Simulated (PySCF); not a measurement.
**Trend along the halogens: MI molecules**

r²SCAN with double-zeta basis sets in PySCF, for the lowest determinant that a PBE0 search found; no spin–orbit coupling. De refers to high-spin ground-configuration atoms. A positive dipole means M(−)I(+).

| M | basis | state (unpaired electrons) | Re (Å) | ωe (cm⁻¹) | De (eV) | μ (D) |
| --- | --- | --- | --- | --- | --- | --- |
| F | def2-SVP | singlet (closed shell) | 1.953 | 611 | 2.68 | 2.15 |
| Br | def2-SVP | singlet (closed shell) | 2.505 | 264 | 2.11 | 0.85 |
| At | cc-pVDZ-PP | singlet (closed shell) | 2.800 | 184 | 1.79 | -0.71 |

Q: The row for M = Cl is missing. Estimate Re, ωe and De as the mean of the rows for F and Br, and compare with the calculation.

A: The means are 2.229 Å, 438 cm⁻¹ and 2.40 eV. r²SCAN in def2-SVP gives ICl as a singlet (closed shell) with Re = 2.372 Å, ωe = 373 cm⁻¹, De = 2.23 eV, so the estimate is off by -14.3 pm, +17 % and +0.16 eV.

The rows differ in basis set, which adds steps of its own.

Spin–orbit coupling is left out, which matters for elements this heavy, above all for dissociation energies.
